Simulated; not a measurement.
Computed with an electronic-structure code on PBE0-D4/def2-TZVP structures; ΔE is electronic, products minus reactants. CBS: MP2 limit from def2 TZ/QZ plus the TZ coupled-cluster correction, frozen cores. This one scheme is used for every species. DFT in def2-TZVPP. Each species was taken in one conformer, which may not be the lowest.

Consider the ligand exchange at a B–C bond: `COB(C)N` + NH₃ → `COB(N)N` + CH₄.

CCSD(T)/CBS gives -77.9 kJ/mol.

**Question.** Another level gave -91.0 kJ/mol. Which?
A. CAM-B3LYP/def2-TZVPP
B. LDA (SPW92)/def2-TZVPP
C. HF/def2-TZVPP
D. PBE/def2-TZVPP

**Answer.** C. HF/def2-TZVPP -91.0, LDA (SPW92) -81.3, PBE -76.1, CAM-B3LYP -85.4 kJ/mol.

Largest T1 diagnostic among the species: 0.011.

In def2-TZVPP, CCSD(T) changes the Hartree–Fock value by +13.3 kJ/mol (the triples alone add +1.6 kJ/mol) and MP2 changes it by +11.5 kJ/mol. Leaving LDA and LC-ωPBE aside and taking each functional with its dispersion term where it has one, the values, not all of them listed here, spread over 11.5 kJ/mol, from BHLYP-D4 to revPBE-D4. LDA lies −5.2 kJ/mol from PBE without D4.

CCSD(T)/CBS has its own doubt, a few kJ/mol and more with outer-core shells, so smaller differences from it don't rank the levels.

Wall times of runs on species here (4 to 13 atoms): revPBE-D4/def2-TZVPP single point (4 runs), 0.25 to 1.5 s each; CCSD(T)/def2-TZVPP single point (4 runs), 0.55 s to 2.3 min each. They ran on 2 to 4 threads of various AMD EPYC, Arm Neoverse and Intel Xeon processors (where recorded). Some hosts were shared, and the program was a development build.
